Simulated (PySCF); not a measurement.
# What settings do to a single point of [Ra(OCH3)]+

The sound run of [Ra(OCH3)]+ (singlet) uses PySCF 2.14.0, RKS PBE, Ra CRENBL with ECP78, O def2-SVP, C def2-SVP, H def2-SVP; non-relativistic Hamiltonian with scalar-relativistic core potentials where named; density fitting; no spin-orbit coupling, grid (50, 194), threshold 1e-8 Eh and 55 cycles, at the relaxed geometry:

```xyz
6

Ra    0.0000    0.0000   -0.2931
O     0.0000    0.0000    1.9624
C     0.0000    0.0000    3.3688
H    -1.0360    0.0000    3.7788
H     0.5181   -0.8972    3.7788
H     0.5181    0.8972    3.7788
```

There Ra1 has a Mulliken charge of 1.40 e and the dipole about the centre of mass is 4.49 D. Each run below changes one thing and starts from free metal ions and neutral atoms unless it says otherwise; with 55 cycles, smearing, a level shift and second-order steps follow where DIIS fails, and their cycles count. Energy shifts count from the sound run.

| change | outcome | cycles | energy shift (eV) | largest force component (eV/Å) | charge on Ra1 (e) | dipole about the centre of mass (D) |
| --- | --- | --- | --- | --- | --- | --- |
| O2 put 0.5 Å from Ra1, limit 86 cycles | converged | 13 | 712.50 | 2865.72 | -0.22 | 1.62 |

Question: One further run converged with energy shift (eV) 0.32, largest force component (eV/Å) 1.57, charge on Ra1 (e) 1.39, dipole about the centre of mass (D) 5.08. Which change was it?
A. grid (30, 86)
B. threshold 0.0001
C. all coordinates × 1.05

Answer: C.

Question: And the other changes listed?

Answer: 
| change | outcome | cycles | energy shift (eV) | largest force component (eV/Å) | charge on Ra1 (e) | dipole about the centre of mass (D) |
| --- | --- | --- | --- | --- | --- | --- |
| threshold 0.0001 | converged | 8 | 0.0009 | 0.04 | 1.40 | 4.55 |
| grid (30, 86) | converged | 11 | 0.11 | 0.06 | 1.40 | 4.49 |

Unsound on purpose, so not properties of the compound: O2 put 0.5 Å from Ra1, limit 86 cycles.

Forces carry noise of the integration grid, about 0.01 to 0.03 eV/Å.

Run times: 7 timed runs behind this (inputs of 6 atoms) took 1.2 to 16 s of wall time each (median 1.7 s), on 2 threads of AMD EPYC 9B45 (Zen 5). The hosts were shared, so the times are rough.
